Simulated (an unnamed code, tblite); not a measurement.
Removing and adding an electron: W(NH)2(OMe)2 (C2H8N2O2W). Charge 0, multiplicity 1. Geometry: PBE-D4/def2-SVP. The unnamed code, gas phase; energy differences of separate SCF runs; the oxidised species was run as a doublet alone; the reduced species was run as a doublet alone.

```xyz
15

W     0.070    0.156    0.162
N    -0.545    0.665    1.744
H    -0.586    1.191    2.619
N     1.546    1.066   -0.200
H     2.296    1.739   -0.029
O    -1.230    0.538   -1.175
C    -1.833    1.648   -1.790
H    -1.071    2.336   -2.221
H    -2.457    2.220   -1.067
H    -2.491    1.294   -2.613
O     0.477   -1.703    0.222
C     1.289   -2.595    0.941
H     2.368   -2.349    0.817
H     1.121   -3.627    0.562
H     1.046   -2.578    2.028
```

In the def2 sets W takes a core potential; there is no spin–orbit coupling. The xTB rows come from tblite.

| level | −HOMO (eV) | vertical IE (eV) | −LUMO (eV) | vertical EA (eV) | HOMO–LUMO gap (eV) | IE − EA (eV) | remarks |
| --- | --- | --- | --- | --- | --- | --- | --- |
| GFN1-xTB | 10.07 | 13.05 | 5.94 | 3.22 | 4.13 | 9.83 | – |
| GFN2-xTB | 9.27 | 12.36 | 6.27 | 3.66 | 3.00 | 8.71 | – |
| PBE-D4/def2-TZVP | 5.72 | 8.46 | 1.57 | – | 4.15 | – | – |
| PBE-D4/def2-TZVPD | 5.80 | – | 1.71 | -0.47 | 4.09 | – | HOMO above zero (-1 doublet) |
| r2SCANh-D4/def2-TZVP | 6.50 | 8.68 | 1.18 | – | 5.32 | – | – |
| r2SCANh-D4/def2-TZVPD | 6.54 | – | 1.28 | -0.60 | 5.26 | – | HOMO above zero (-1 doublet) |
| PBE0-D4/def2-TZVP | 7.05 | 8.79 | 0.80 | – | 6.25 | – | – |
| PBE0-D4/def2-TZVPD | 7.10 | – | 0.93 | -0.54 | 6.17 | – | HOMO above zero (-1 doublet) |

   A HOMO above zero means that the electron is unbound at that level or that self-interaction error raises the level; the energy of removing that electron tells which. Raw xTB energy differences between charge states are shifted by several eV; the methods need an empirical correction for them. A negative affinity means that the extra electron isn't bound; its size then hangs on the basis.

Timing (inputs of 15 atoms), wall time on Arm Neoverse V2: PBE-D4/def2-TZVPD single point in the unnamed code (2 runs), 5.5 to 16 s each on 4 threads; r2SCANh-D4/def2-TZVP single point in the unnamed code (2 runs), 11 to 21 s each on 4 threads; r2SCANh-D4/def2-TZVPD single point in the unnamed code (2 runs), 13 to 39 s each on 4 threads. The hosts were shared with other jobs. The unnamed code was a development build.
